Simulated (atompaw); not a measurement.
**How hard is this carbon PAW (atompaw) potential?**

```json
{
  "Element": "C",
  "Generator": "atompaw 4.2.0.5",
  "Type": "PAW",
  "Functional": "PBE",
  "Relativity": "scalar-relativistic",
  "Frozen core": "[He]",
  "Valence charge": "4",
  "Reference configuration": "2s1.75 2p2.25",
  "Partial waves": "2s (bound): rc 1.20 bohr; 2s channel at 2.6 Ry: rc 1.45 bohr; 2p (bound): rc 1.45 bohr; 2p channel at 3.8 Ry: rc 1.45 bohr; 3d channel at 0.45 Ry: rc 1.25 bohr; 3d channel at 1.45 Ry: rc 1.25 bohr",
  "Local potential": "ultrasoft scheme with l = 3 at 0 Ry, radius 1.30 bohr",
  "Core correction": "smooth core density matched at 1.30 bohr",
  "Augmentation charge": "besselshape compensation charge, radius 1.35 bohr; PAW radius 1.45 bohr; waves and projectors: custom rrkj gramschmidtortho"
}
```

The pseudo-atom Hamiltonian at the reference potential is diagonalised in spherical Bessel functions j_l(qr) that vanish at 20 bohr, with q² up to the cutoff. All-electron valence levels (Ry): 2s -1.0194, 2p -0.3967.

Task: How do the lowest levels (Ry) of each channel move with the cutoff, and are there ghosts?

Result:

```csv
cutoff (Ry),s #1,s #2,p #1,p #2,d #1,d #2,f #1,f #2,Σ f·Δε (mRy)
8,-1.0166,-0.0155,-0.2442,0.0372,0.0723,0.1703,0.1168,0.2516,348.1
10,-1.0169,-0.0156,-0.2883,0.0354,0.0723,0.1702,0.1168,0.2516,248.2
12,-1.0170,-0.0156,-0.3238,0.0340,0.0723,0.1702,0.1168,0.2516,168.3
15,-1.0175,-0.0156,-0.3602,0.0328,0.0723,0.1702,0.1168,0.2516,85.5
18,-1.0184,-0.0156,-0.3752,0.0323,0.0723,0.1702,0.1168,0.2516,50.1
21,-1.0189,-0.0156,-0.3848,0.0320,0.0723,0.1702,0.1168,0.2516,27.7
25,-1.0192,-0.0156,-0.3925,0.0317,0.0723,0.1702,0.1168,0.2516,9.9
30,-1.0193,-0.0157,-0.3956,0.0316,0.0723,0.1702,0.1168,0.2516,2.8
35,-1.0193,-0.0157,-0.3965,0.0315,0.0723,0.1702,0.1168,0.2516,0.7
40,-1.0193,-0.0157,-0.3966,0.0315,0.0723,0.1702,0.1168,0.2516,0.4
45,-1.0193,-0.0157,-0.3966,0.0315,0.0723,0.1702,0.1168,0.2516,0.4
400,-1.0194,-0.0157,-0.3967,0.0315,0.0723,0.1702,0.1168,0.2516,0.0
```

Result: no extra level below or beside the all-electron valence levels (s, p, d, f tested); 10 mRy is reached at 25 Ry and 1 mRy at 35 Ry.

The atompaw run behind this needed 1.4 s (wall time) on one thread (processor not recorded).
